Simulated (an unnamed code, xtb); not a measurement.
One start, two levels: CH6Cl2Si2 (intended: SMILES ClC[SiH2][SiH2]Cl), torsions set: Cl1-C2-Si3-Si4 = 60 deg, C2-Si3-Si4-Cl5 = -120 deg.

```xyz
11

Cl    -1.1407     1.1007     1.9518
C     -1.4850    -0.2325     0.8264
Si    -0.4813    -0.0222    -0.7353
Si     1.7027    -0.0255    -0.2594
Cl     2.5638     1.7854    -0.8619
H     -1.2149    -1.1948     1.3074
H     -2.5652    -0.2372     0.5741
H     -0.8268     1.2660    -1.3536
H     -0.7881    -1.1105    -1.6752
H      2.3527    -1.1399    -0.9647
H      1.8827    -0.1898     1.1905
```
Charge 0, spin multiplicity 1.

With GFN2-xTB in xtb the first stationary point (minimum) lies 26.17 kJ/mol below the start; the intended bonds are there; point group C1.

**Question.** What does PBE0/def2-TZVP, restricted in the unnamed code give from the same start?

**Answer.** The same connectivity: the first stationary point (minimum) lies 15.95 kJ/mol below the start; the intended bonds are there; point group C1.
Bonds (Å): Cl1–C2 1.785, C2–Si3 1.890, C2–H6 1.090, C2–H7 1.091, Si3–Si4 2.348, Si3–H8 1.485, Si3–H9 1.493, Si4–Cl5 2.060, Si4–H10 1.486, Si4–H11 1.486; angles (°): Cl1–C2–Si3 110.1, Cl1–C2–H6 107.5, Cl1–C2–H7 107.6, Si3–C2–H6 111.6, Si3–C2–H7 111.5, H6–C2–H7 108.3, C2–Si3–Si4 111.6, C2–Si3–H8 109.6, C2–Si3–H9 107.8, Si4–Si3–H8 110.3, Si4–Si3–H9 108.6, H8–Si3–H9 109.0, Si3–Si4–Cl5 111.4, Si3–Si4–H10 110.1 (the first ones only). PBE0: Another start of this set ends 4.41 kJ/mol lower at this level (same bonds; that end against this one: another conformation, C–Si–Si–Cl torsions 53° against 86°; C1). Bonds are judged by distance (1.2 times the sum of covalent radii, 1.32 for bridging hydrogen, 1.5 where pieces are held stiffly; atoms across a flat four-ring of two O, N, S or halogen bridges, and doubly bridged s-block atoms, are not joined).
